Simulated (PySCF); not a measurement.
Members of one family of related compounds. Method used: TDDFT CAM-B3LYP/def2-SVPD, vertical, gas phase, core orbitals frozen in the response (PySCF 2.14.0, density-fitted response routines). Geometries: PBE0-D3(BJ)/def2-SVP; one conformer of each isolated species. Triplets are in the Tamm–Dancoff approximation.

Question: Rank by computed lowest triplet energy, highest first.
A. `C=C(O[SiH3])C1=CC=CC=N1`
B. `C=C(O[SiH3])OC(F)F`
C. `C=C(O[SiH3])C(Cl)(Cl)Cl`
D. `C=C(O[SiH3])c1cccs1`

Answer: B (4.40 eV), C (3.99 eV), A (3.24 eV), D (2.89 eV).

```
                 SMILES  T1 (eV)  gap (eV)  S1 (eV)  α (au)  f (S1)  HOMO (eV)    S1 mainly
     C=C(O[SiH3])OC(F)F     4.40      9.25     6.35    74.3   0.016      -8.37    H→L (90%)
C=C(O[SiH3])C(Cl)(Cl)Cl     3.99      9.05     6.21   107.2   0.193      -8.93    H→L (96%)
   C=C(O[SiH3])c1ccccn1     3.24      7.58     4.79   120.2   0.002      -7.83  H-1→L (94%)
    C=C(O[SiH3])c1cccs1     2.89      7.27     4.68   120.8   0.330      -7.42    H→L (96%)
```

H and L stand for HOMO and LUMO.

Run times: 4 timed runs behind this (TDDFT CAM-B3LYP/def2-SVPD; inputs of 13 to 19 atoms) took 4.1 to 17 min of wall time each, on one thread of Intel Xeon at 2.5 GHz. The hosts were shared with other jobs.
